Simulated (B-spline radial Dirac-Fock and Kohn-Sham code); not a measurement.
The computed values come from a radial B-spline solver: Dirac-Fock ΔSCF + Breit + QED. Free atoms and ions in their tabulated ground configurations, energies from the vacuum level.

Question: Order these levels by binding energy, lowest first.
A. W⁶⁺ 5p3/2
B. Ir⁶⁺ 5s
C. Cf 5d5/2
D. Br⁺ 3p1/2
E. Am⁷⁺ 6s
F. Sr⁷⁺ 4s

Answer: A (120.5 eV), C (133.0 eV), F (139.4 eV), E (148.2 eV), B (193.3 eV), D (213.5 eV).
